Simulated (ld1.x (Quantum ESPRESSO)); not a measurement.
Logarithmic derivatives: N (Z = 7), PAW

N (Z = 7), PAW, made with ld1.x (Quantum ESPRESSO) 7.5 (PBE, non-relativistic). Core [He], reference 2s2 2p3. Waves: 2s (bound): rcut 0.64, rcutus 0.80 bohr; 2s channel at 2.4 Ry: rcut 0.64, rcutus 0.80 bohr; 2p (bound): rcut 1.54, rcutus 1.98 bohr; 2p channel at 0.5 Ry: rcut 1.54, rcutus 1.98 bohr; 3d channel at -0.1 Ry: rcut 1.68, rcutus 1.98 bohr; 3d channel at 1.2 Ry: rcut 1.68, rcutus 1.98 bohr. Local part: all-electron potential smoothed inside 1.64 bohr (lloc = -1). Core correction: Bessel-smoothed model core, default radius (core density twice the valence density). Augmentation charge: BESSEL, radius 0.60 bohr.

The phase is arctan(r·u′/u) with u = r·R(r), unwrapped; energies in Ry, scanned from -3 to 5 Ry. A pole is an energy at which the radial function vanishes at the test radius. The pseudo phase is shifted by a multiple of π to meet the all-electron one at the reference energy, and phase errors are pseudo minus all-electron; the curves can meet again beyond the range given. Levels narrower than the energy grid can be missing from the lists of poles.

Task: For each channel, where are the poles, and over which energies does the pseudopotential scatter like the atom?

Result:

```json
{"channel": "s", "radius (bohr)": "2.14", "reference energy (Ry)": "-1.36", "poles, all-electron": "-0.82", "poles, pseudo": "-0.82", "unbroken range about the reference energy with phases within 0.05 rad": "the whole range", "phase error 1 Ry above the reference energy (rad)": "+0.000"}
{"channel": "p", "radius (bohr)": "2.14", "reference energy (Ry)": "-0.52", "poles, all-electron": "0.07", "poles, pseudo": "0.07", "unbroken range about the reference energy with phases within 0.05 rad": "the whole range", "phase error 1 Ry above the reference energy (rad)": "+0.000"}
{"channel": "d", "radius (bohr)": "2.14", "reference energy (Ry)": "-0.10", "poles, all-electron": "4.72", "poles, pseudo": "4.74", "unbroken range about the reference energy with phases within 0.05 rad": "the whole range", "phase error 1 Ry above the reference energy (rad)": "+0.000"}
```

Phases in the p channel:

```
E (Ry)  all-electron  pseudo
 -3.00         1.279   1.279
 -2.76         1.262   1.262
 -2.52         1.242   1.243
 -2.28         1.218   1.218
 -2.04         1.186   1.187
 -1.80         1.143   1.143
 -1.56         1.081   1.081
 -1.32         0.979   0.979
 -1.08         0.781   0.781
 -0.84         0.300   0.300
 -0.60        -0.649  -0.649
 -0.36        -1.234  -1.234
 -0.12        -1.470  -1.470
  0.12        -1.592  -1.592
  0.36        -1.672  -1.672
  0.60        -1.733  -1.733
  0.84        -1.786  -1.786
  1.08        -1.838  -1.838
  1.32        -1.892  -1.892
  1.56        -1.955  -1.955
  1.80        -2.032  -2.032
  2.04        -2.133  -2.133
  2.28        -2.275  -2.273
  2.52        -2.483  -2.480
  2.76        -2.793  -2.786
  3.00        -3.203  -3.192
  3.24        -3.613  -3.601
  3.48        -3.922  -3.911
  3.72        -4.128  -4.119
  3.96        -4.266  -4.258
  4.20        -4.362  -4.355
  4.44        -4.433  -4.426
  4.68        -4.487  -4.480
  4.92        -4.529  -4.523
```

Run time: the run behind this took 0.85 s of wall time on one thread (processor not recorded).
